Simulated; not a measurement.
Reactions of `O[SiH](F)[TeH]`.

Isolated molecules relaxed with PBE0-D4/def2-TZVP; ΔE leaves out vibrations. CCSD(T)/CBS is the MP2 limit (def2-TZVPP, def2-QZVPP) plus CCSD(T) − MP2 in def2-TZVPP, frozen cores. This one scheme is used for every species. DFT in def2-TZVPP. Elements past krypton have def2 core potentials. For I, Te outer-core shells are correlated without core-valence functions, which leaves a few kJ/mol of doubt a bond. Each species was taken in one conformer, which may not be the lowest.

```csv
reaction,CCSD(T)/CBS(def2) (kJ/mol)
`O[SiH](F)[TeH]` + `C=C(C)I` → `C[Te][SiH](O)F` + `C=CI`,14
`O[SiH](F)[TeH]` + `C#CN` → `NC#C[TeH]` + `O[SiH2]F`,?
`O[SiH](F)[TeH]` + `SC1O[SiH2]1` → `[TeH]C1O[SiH2]1` + `O[SiH](F)S`,-19
`O[SiH](F)[TeH]` + H₂ → H₂Te + `O[SiH2]F`,40
`O[SiH](F)[TeH]` + `FC1(F)CO1` → `FC1([TeH])CO1` + `O[SiH](F)F`,-110
`O[SiH](F)[TeH]` + `CN[SiH2]O` → `CN([SiH2]O)[SiH](O)F` + H₂Te,?
`O[SiH](F)[TeH]` + `NBS` → `O[SiH](F)NBS` + H₂Te,-11
`O[SiH](F)[TeH]` + `COCF` → `COC(F)[TeH]` + `O[SiH2]F`,109
`O[SiH](F)[TeH]` + `N[Si](O)(F)F` → `O[SiH](F)N[Si](O)(F)F` + H₂Te,-26
`O[SiH](F)[TeH]` + `C1[O][AlH][SiH2]1` → `[TeH]C1[O][AlH][SiH2]1` + `O[SiH2]F`,?
```

Question: Fill in the missing values. (Estimate.)

Answer: The calculation gave: `O[SiH](F)[TeH]` + `C#CN` → `NC#C[TeH]` + `O[SiH2]F`: +75.9 kJ/mol; `O[SiH](F)[TeH]` + `CN[SiH2]O` → `CN([SiH2]O)[SiH](O)F` + H₂Te: -22.9 kJ/mol; `O[SiH](F)[TeH]` + `C1[O][AlH][SiH2]1` → `[TeH]C1[O][AlH][SiH2]1` + `O[SiH2]F`: +76.9 kJ/mol.

Largest T1 diagnostic: 0.016, for `C1[O][AlH][SiH2]1`.

Wall times of runs on species here (2 to 15 atoms): PBE0-D4/def2-TZVPP single point (25 runs), 0.05 to 7.5 s each on 2 to 4 threads, plus one NVIDIA H100 GPU for 2 of the runs; PBE0-D4/def2-TZVP vibrational analysis (18 runs), 0.15 s to 3 min each on 2 to 4 threads. They ran on various AMD EPYC, Arm Neoverse and Intel Xeon processors (where recorded). Some hosts and some GPUs were shared with other jobs. The program was a development build.
